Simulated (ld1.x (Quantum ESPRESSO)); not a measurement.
**PBEsol TM dataset for astatine, fully relativistic all-electron reference.**

ld1.x (Quantum ESPRESSO) 7.5 input, shortened:

```
&input
   title='At', zed=85., rel=2, dft='PBESOL', iswitch=3,
   config='[Xe] 4f14 5d10 6s1 6p6', rel_dist='average'
 /
 &inputp
   pseudotype=2, tm=.true., lloc=0,
   nlcc=.true.
 /
2
6P  2  1   6.00   0.00  1.90  1.90  0.0
6S  1  0   1.00   0.00  1.85  1.85  0.0
 &test
   configts(1)='6s1 6p6'
 /
```

Open shells are filled in proportion to 2j + 1 (rel_dist='average').

All-electron outer shells of the reference configuration (PBEsol, scalar-relativistic, ld1.x):

| shell | level (eV) | outermost node (bohr) | outermost maximum (bohr) |
| --- | --- | --- | --- |
| 5p | -118.44 | 0.46 | 0.81 |
| 5d | -41.14 | 0.49 | 0.97 |
| 6s | -20.38 | 0.93 | 1.70 |
| 6p | -7.31 | 1.07 | 2.16 |

Results:

| Quantity | Value |
| --- | --- |
| Cutoffs needed | 35 Ry and 60 Ry (the cutoffs (Ry, on a coarse ladder) from which the occupation-weighted sum of valence levels, in a spherical-Bessel basis at the reference potential, stays within 10 and 1 mRy of its value at 400 Ry) |
| Ghost test | no extra level below or beside the all-electron valence levels (p1/2, p3/2, s, d, f tested) (spherical-Bessel basis up to 400 Ry, 20 bohr box) |
| Largest excitation error | -177 meV (all-electron minus pseudo) for 6s2 6p1, out of 7 test configurations |

Generation and tests took about 4.5 s on one core of a shared server CPU.
